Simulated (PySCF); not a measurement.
Compound: C₅H₂O₃.
SMILES with atom numbers: `[O:1]=[c:2]1[cH:3][cH:4][c:5](=[O:6])[c:7]1=[O:8]` (hydrogens: H9 on C3; H10 on C4)

Method: PySCF 2.14.0, CAM-B3LYP/def2-SV(P) geometry optimisation, gas phase.

Give the optimised bond lengths and angles.

```csv
bond,length (Å)
"O1=C2, C5=O6",1.199
"C2–C3, C4–C5",1.489
C3–C4,1.347
C7=O8,1.193
"C2–C7, C5–C7",1.541
"C3–H9, C4–H10",1.093
```

Bonds in one row agree within 0.01 Å and their mean is given. A selection of angles:
```csv
angle,degrees
O1–C2–C3,128.0
O1–C2–C7,126.4
C3–C2–C7,105.5
C2–C3–C4,111.8
C2–C3–H9,121.8
C4–C3–H9,126.5
C5–C7–O8,127.3
C2–C7–C5,105.4
```

The 8 heavy atoms lie in one plane (0.002 Å rms). The 5 C–C bonds span 1.347 Å (C3–C4, drawn aromatic) to 1.541 Å (C2–C7, drawn aromatic), a spread of 0.194 Å. The 5-membered ring C2–C3–C4–C5–C7 has internal angles of 105.4° to 111.8° (sum 540°, against 540° for a flat polygon); it is planar, 0.00 Å rms from its mean plane, widest ring torsion 0°.

Point group: C2v (tolerance 0.08 Å). Not checked by CAM-B3LYP/def2-SV(P) frequencies.

Time: 33 s of wall time; peak memory 0.54 GiB. Hardware: one thread, Intel Xeon 6975P-C (x86_64), shared host with 192 logical CPUs at a one-minute load of 49. That covers the optimisation of the geometry.
